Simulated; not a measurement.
Trend from Sc to Lr: ionisation energy by Delta-SCF between NIST ground configurations, and size. Method: Dirac Kohn-Sham, LDA (Slater exchange, Perdew-Wang correlation), spin-unpolarised, spherical densities, finite nucleus; open shells are shared between the two j in proportion to 2j + 1; Fermi nuclear charge, rms radius of each element as measured or else 0.836 A^(1/3) + 0.57 fm; computed with a radial shooting solver on a logarithmic mesh with Libxc functionals.

| species | configuration | IE (eV) | NIST (eV) | kind | outermost | <r> outermost (bohr) |
|---|---|---|---|---|---|---|
| Sc | [Ar] 3d1 4s2 | 7.061 | 6.561 | exp. | 4s1/2 | 3.69 |
| Lu | [Xe] 4f14 5d1 6s2 | 5.492 | 5.426 | exp. | 6s1/2 | 3.61 |
| Lr | [Rn] 5f14 7s2 7p1 | 4.145 | 4.96 | exp. | 7p3/2 | 5.49 |

Reference values: NIST Atomic Spectra Database (exp. = measured, semi-emp. = semi-empirical, theory = theoretical value adopted there). Spin polarisation and multiplet splitting are left out, so open shells lie too high by an amount that depends on their filling. Sharing an open shell by 2j + 1 raises it above the true ground level by a part of the spin-orbit splitting, which enters the differences from NIST.

Beside tabulated values, note that spin-unpolarised runs miss the spin-polarisation part of the exchange energy of open shells.

Run times: 6 timed runs behind this took 0.08 to 0.21 s of wall time each (median 0.16 s), on one thread (processor not recorded).
